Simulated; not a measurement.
The numbers below are computed, except where a source is named.
Ionisation of Ra, [Rn] 7s2, to Ra+, [Rn] 7s1, under several functionals. Dirac Kohn-Sham, spin-unpolarised, spherical densities, finite nucleus; a radial shooting solver on a logarithmic mesh with Libxc functionals.

| functional | E(Ra) (hartree) | Exc (hartree) | IE (eV) | -e(HOMO) (eV) | <r> HOMO (bohr) | IE error (eV) |
|---|---|---|---|---|---|---|
| OLYP | -25047.0019 | -450.0432 | 5.083 | 2.959 | 4.833 | -0.196 |
| exchange-only LDA | -25016.6073 | -419.2160 | 4.809 | 2.637 | 4.845 | -0.469 |
| LDA (Slater exchange, Perdew-Wang correlation) | -25025.8812 | -428.5772 | 5.632 | 3.416 | 4.689 | +0.353 |
| Wu-Cohen GGA | -25037.2154 | -440.0087 | 5.444 | 3.304 | 4.705 | +0.166 |
| LDA (Slater exchange, Perdew-Zunger correlation) | -25025.8931 | -428.5896 | 5.636 | 3.420 | 4.687 | +0.358 |
| SOGGA | -25031.6856 | -434.4261 | 5.361 | 3.225 | 4.739 | +0.082 |
| RPBE | -25039.3709 | -442.1774 | 5.345 | 3.222 | 4.789 | +0.067 |
| PBE | -25038.7220 | -441.5237 | 5.439 | 3.279 | 4.747 | +0.160 |

NIST Atomic Spectra Database: 5.278 eV (measured). Closest: RPBE. The Delta-SCF values span 0.83 eV, the total energies 30.39 hartree. The highest occupied level is 7s1/2. Spin polarisation and multiplet splitting are left out, so open shells lie too high by an amount that depends on their filling.

Beside tabulated values, note that spin-unpolarised runs miss the spin-polarisation part of the exchange energy of open shells.

Timing: 16 timed runs behind this needed 0.17 to 0.2 s of wall time each (median 0.18 s), on one thread (processor not recorded).
